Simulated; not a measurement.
The numbers below are computed, except where a source is named.
Dy III, configuration [Kr] 4d10 4f10 5s1.75 5p6 6s0.25 (fractional occupations, a model configuration).

Level of theory: scalar-relativistic Kohn-Sham, PBEsol, spin-unpolarised, spherical densities, point nucleus (a radial shooting solver on a logarithmic mesh with Libxc functionals).

Energy parts (hartree):
total: -12152.1359
kinetic: 13110.8286
electron-nucleus: -29708.2449
Hartree: 4703.8738
exchange-correlation: -258.5934

Orbitals (lengths in bohr, moments of r in powers of bohr; <r^-3> diverges for s and p1/2):
orbital  occ.  eigenvalue (hartree)  <r^-3>
1s          2             -1971.853       -
2s          2             -328.8473       -
2p          6             -291.8679   12800
3s          2             -73.62860       -
3p          6             -62.27869    2723
3d         10             -47.68316   364.6
4s          2             -15.01060       -
4p          6             -11.27509   610.6
4d         10              -6.19048   68.34
5s       1.75              -2.37249       -
5p          6              -1.49742   78.64
4f         10              -0.68629   9.063
6s       0.25              -0.54901       -
5d          0              -0.52814   3.701
6p          0              -0.38756   9.760

The highest occupied level is 6s at -14.939 eV. Summed over all electrons, <r^2> = 40.46 bohr^2, which gives a Langevin (diamagnetic) susceptibility term of -32 x 10^-6 cm^3/mol. The density falls to 0.001 e/bohr^3 at r = 3.60 bohr.

Time and hardware: the calculation behind this needed 0.16 s of wall time on one thread (processor not recorded).
